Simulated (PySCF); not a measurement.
A side-by-side comparison of computed properties.

First species: C5H3F6P.
Atom-mapped SMILES: `[CH2:1]=[CH:2]/[C:3](=[P:4]/[C:5]([F:6])([F:7])[F:8])[C:9]([F:10])([F:11])[F:12]` (hydrogens: H13, H14 on C1; H15 on C2)

Second species: C7H9ClO2.
InChI=1S/C7H9ClO2/c1-4-5(2)6(10-3)7(8)9/h4H,1H2,2-3H3/b6-5-

Levels: PBE0/pcSseg-1 for dipole moment, HOMO energy, LUMO energy and HOMO–LUMO gap; GFN2-xTB for rotational constant A and rotational constant C. Geometries: GFN2-xTB. All species are isolated and taken at one optimised geometry, non-relativistic unless stated. Electronic properties by PySCF.

The conformers computed, where there is a choice (atom-mapped SMILES and torsion angles):
- `[CH2:1]=[CH:2]/[C:3](=[P:4]/[C:5]([F:6])([F:7])[F:8])[C:9]([F:10])([F:11])[F:12]`: C1–C2–C3–P4 176°, C3–P4–C5–F6 176°, C2–C3–C9–F10 -176°
- `[CH2:1]=[CH:2]/[C:3]([CH3:4])=[C:5](\[O:6][CH3:7])[C:8](=[O:9])[Cl:10]`: C1–C2–C3–C4 -4°, C3–C5–O6–C7 -116°, C3–C5–C8–O9 24°

| property | column X | column Y |
| --- | --- | --- |
| dipole moment | 3.54 D | 3.19 D |
| HOMO energy | -7.12 eV | -7.74 eV |
| LUMO energy | -2.45 eV | -3.38 eV |
| HOMO–LUMO gap | 4.67 eV | 4.36 eV |
| rotational constant A | 1.875 GHz | 1.432 GHz |
| rotational constant C | 0.591 GHz | 0.486 GHz |

(1) Which column belongs to which species?

(2) How does each property change from the first species to the second?

Answers

(1) Column X is the second species and column Y the first. The first has 15 atoms and 102 electrons, the second 19 and 84.

(2) dipole moment +0.35 D; HOMO energy +0.62 eV; LUMO energy +0.93 eV; HOMO–LUMO gap +0.31 eV; rotational constant A +0.443 GHz; rotational constant C +0.105 GHz.

On the first: The dipole equals about 10.6 × 10⁻³⁰ C·m (1 D = 3.33564 × 10⁻³⁰ C·m).

On the second: The dipole equals about 11.8 × 10⁻³⁰ C·m (1 D = 3.33564 × 10⁻³⁰ C·m).

Cost: of two timed runs behind this (PBE0/pcSseg-1 NMR shielding; inputs of 15 to 19 atoms), the shorter took 50 s of wall time and the longer 2.3 min, on one thread of AMD EPYC 7R43 (where recorded). Some hosts were shared with other jobs, which can slow a run.
